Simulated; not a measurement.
Q: Calculated with a radial shooting solver on a logarithmic mesh with Libxc functionals: scalar-relativistic Kohn-Sham, LB94 model potential, spin-polarised, spherical densities, finite nucleus; open shells are filled with parallel spins first (spin-orbit coupling, left out, can overturn this in heavy ions); Fermi nuclear charge, rms radius of each element as measured or else 0.836 A^(1/3) + 0.57 fm. Response by self-consistent Sternheimer equations with the Hartree and adiabatic LDA kernel, the relativistic mass of each level held fixed and spin-orbit coupling left out. For heavy and open-shell atoms this level of theory can miss by tens of per cent. Estimate the static dipole polarisabilities of Be3+ (1s1) and No+ ([Rn] 5f14 7s1) and the C6 coefficients of the three pairs.

A: alpha = 0.01837 and 33.02 bohr^3; C6 = 0.001690 (Be3+-Be3+), 0.3938 (Be3+-No+), 259.7 (No+-No+) hartree bohr^6.

Timing: of two timed runs behind this, the shorter took 0.13 s of wall time and the longer 4.4 s, on one thread (processor not recorded).
